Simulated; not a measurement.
Reactions of CH5AlClFOSi (`[CH3][Al]([Cl])[SiH](O)F`).

Computed with an electronic-structure code on PBE0-D4/def2-TZVP structures; ΔE is electronic, products minus reactants. CCSD(T)/CBS adds triple-zeta CCSD(T) − MP2 to the extrapolated MP2 energy (def2 sets, frozen cores). This one scheme is used for every species, atoms too. No spin–orbit coupling; open shells (•) take unrestricted orbitals. Spin–orbit coupling would lower the free atoms: a little for Al, C, Cl, F, O, Si. Elements past krypton have def2 core potentials. Bonds to Br, Ga, Ge, I, Se are less sure, by a few kJ/mol each and by 10 to 20 or more in all where they break to atoms, as the def2 sets lack core-valence functions. Scalar relativity is left out up to krypton. One conformer a species, not always the lowest.

```json
{"reaction": "`[CH3][Al]([Cl])[SiH](O)F` + `[SiH3][CH2][GaH2]` → `[CH3][Al]([Cl])[GaH2]` + `O[SiH](F)C[SiH3]`", "CCSD(T)/CBS(def2) (kJ/mol)": "?"}
{"reaction": "`[CH3][Al]([Cl])[SiH](O)F` + NH₃ → `[CH3][Al]([NH2])[Cl]` + `O[SiH2]F`", "CCSD(T)/CBS(def2) (kJ/mol)": "-115"}
{"reaction": "`[CH3][Al]([Cl])[SiH](O)F` + `[SH][GeH3]` → `O[SiH](F)[S][GeH3]` + `[CH3][AlH][Cl]`", "CCSD(T)/CBS(def2) (kJ/mol)": "-91"}
{"reaction": "`[CH3][Al]([Cl])[SiH](O)F` + `CNCS` → `C[NH][Al]([CH3])[Cl]` + `O[SiH](F)CS`", "CCSD(T)/CBS(def2) (kJ/mol)": "-182"}
{"reaction": "`[CH3][Al]([Cl])[SiH](O)F` + HI → `[CH3][Al]([Cl])[I]` + `O[SiH2]F`", "CCSD(T)/CBS(def2) (kJ/mol)": "-177"}
{"reaction": "`[CH3][Al]([Cl])[SiH](O)F` + H₂Se → `O[SiH](F)[SeH]` + `[CH3][AlH][Cl]`", "CCSD(T)/CBS(def2) (kJ/mol)": "?"}
{"reaction": "`[CH3][Al]([Cl])[SiH](O)F` + HBr → `[CH3][Al]([Cl])[Br]` + `O[SiH2]F`", "CCSD(T)/CBS(def2) (kJ/mol)": "-185"}
{"reaction": "`[CH3][Al]([Cl])[SiH](O)F` + H₂S → `[CH3][Al]([SH])[Cl]` + `O[SiH2]F`", "CCSD(T)/CBS(def2) (kJ/mol)": "-137"}
{"reaction": "`[CH3][Al]([Cl])[SiH](O)F` → Al• + C• + Cl• + F• + 5 H• + O• + Si•", "CCSD(T)/CBS(def2) (kJ/mol)": "?"}
{"reaction": "`[CH3][Al]([Cl])[SiH](O)F` + NH₃ → `N[SiH](O)F` + `[CH3][AlH][Cl]`", "CCSD(T)/CBS(def2) (kJ/mol)": "-91"}
```

Problem. Fill in the missing values. (Best estimate.)

Solution. The program gave: `[CH3][Al]([Cl])[SiH](O)F` + `[SiH3][CH2][GaH2]` → `[CH3][Al]([Cl])[GaH2]` + `O[SiH](F)C[SiH3]`: -51.9 kJ/mol; `[CH3][Al]([Cl])[SiH](O)F` + H₂Se → `O[SiH](F)[SeH]` + `[CH3][AlH][Cl]`: -84.9 kJ/mol; `[CH3][Al]([Cl])[SiH](O)F` → Al• + C• + Cl• + F• + 5 H• + O• + Si•: +4041.1 kJ/mol.

Largest T1 diagnostic: 0.018, for Al•.

Wall times of runs on species here (2 to 12 atoms): PBE0-D4/def2-TZVP relaxation (22 runs), 0.6 s to 2.3 min each on 2 to 4 threads, plus one NVIDIA H100 GPU for one of the runs; PBE0-D4/def2-TZVP vibrational analysis (19 runs), 2.9 s to 3.4 min each on 2 to 4 threads, plus one NVIDIA H100 GPU for one of the runs. They ran on various AMD EPYC, Arm Neoverse and Intel Xeon processors (where recorded). Some hosts and some GPUs were shared, so the times are rough. The program was a development build.
